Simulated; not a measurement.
`[CH3][Al]([Cl])[Cl]` + NH₃ → `[CH3][Al-]([NH3+])([Cl])[Cl]`  (adduct formation)

Computed with an electronic-structure code on PBE0-D4/def2-TZVP structures; ΔE is electronic, products minus reactants. CBS: MP2 limit from def2 TZ/QZ plus the TZ coupled-cluster correction, frozen cores. This one scheme is used for every species. Functionals use def2-TZVPP. B3LYP here is the variant with VWN-RPA as its local correlation; programs differ in this. Each species was taken in one conformer, which may not be the lowest.

```csv
level,ΔE (kJ/mol)
PBE-D4,-138.2
PBE0-D4,-146.0
B3LYP-D4,-138.9
CAM-B3LYP-D4,-144.3
PBE0,-137.4
B3LYP,-123.1
CCSD(T)/def2-SVP,-155.3
SCS-MP2/def2-QZVPP,-139.7
```

Problem. What does CCSD(T)/CBS give? (Estimate.)

Solution. Computed: -142.9 kJ/mol. The listed levels differ from it by 4.7, -3.1, 4.0, -1.4, 5.5, 19.8, -12.4, 3.2 kJ/mol.

Largest T1 diagnostic among the species: 0.008.

The D4 term adds −15.8 kJ/mol with B3LYP and −8.7 kJ/mol with PBE0; it sums over pairs of atoms, weighted by their polarisabilities, and B3LYP, whose exchange is more repulsive, gets the larger term. At CCSD(T), def2-SVP lies −12.3 kJ/mol from the extrapolated value and def2-TZVPP −0.1 kJ/mol.

CCSD(T)/CBS has its own doubt, a few kJ/mol and more with outer-core shells, so smaller differences from it don't rank the levels.

Wall-clock times of runs on species here (4 to 11 atoms): CCSD(T)/def2-SVP single point (3 runs), 0.51 to 5 s each; PBE0-D4/def2-TZVP vibrational analysis (3 runs), 7.5 s to 3 min each. They ran on 2 to 4 threads of various AMD EPYC and Arm Neoverse processors. The hosts were shared with other jobs. The program was a development build.
